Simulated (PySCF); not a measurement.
AlCl, singlet, geometry from GFN2-xTB (such geometries of metal compounds can be far from the true shape).

Here is a job for PySCF.
```python
from pyscf import gto, scf, dft

mol = gto.Mole()
mol.atom = '''
    Al   -0.000000   -0.000000   -1.154140
    Cl    0.000000    0.000000    0.882577
'''
mol.basis = 'def2-svp'
mol.charge = 0
mol.spin = 0
mol.verbose = 3
mol.build()

mf = dft.RKS(mol)
mf.xc = 'blyp'
mf = mf.density_fit(auxbasis='def2-universal-jkfit')
mf.kernel()
```

Q: What does this run give for the HOMO energy, total energy, Mulliken (on the basis functions themselves) charges in atom order, HOMO-LUMO gap, nuclear repulsion energy?

A: 
- HOMO energy: -5.60 eV
- total energy: -702.4554 Eh
- Mulliken (on the basis functions themselves) charges in atom order: Al1 0.22, Cl2 -0.22
- HOMO-LUMO gap: 3.70 eV
- nuclear repulsion energy: 57.4199 Eh
